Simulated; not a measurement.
The numbers below are computed, except where a source is named.
All-electron atom: Hf LI in [Ne] 3s2 3p5 3d4 4p1 (not the ground configuration). Code: a radial shooting solver on a logarithmic mesh with Libxc functionals. Model: Dirac Kohn-Sham, LDA (Slater exchange, Perdew-Wang correlation), spin-unpolarised, spherical densities, finite nucleus; open shells fill j = l - 1/2 first; Fermi nuclear charge, rms radius 5.347 fm.

Spin-orbit splittings of the eigenvalues, e(l+1/2) - e(l-1/2), with zeta = 2 splitting/(2l+1) and mean radii in bohr:

shell  occ.  splitting (eV)  zeta (eV)  <r> j=l-1/2  <r> j=l+1/2
2p        6            1205      803.3      0.06572      0.07329
3p        5           294.8      196.6       0.1865       0.1986
3d        4           67.81      27.13       0.1715       0.1752
4p        1           108.5      72.31       0.3720       0.3885

Cost: the calculation behind this needed 0.08 s (wall time) on one thread (processor not recorded).
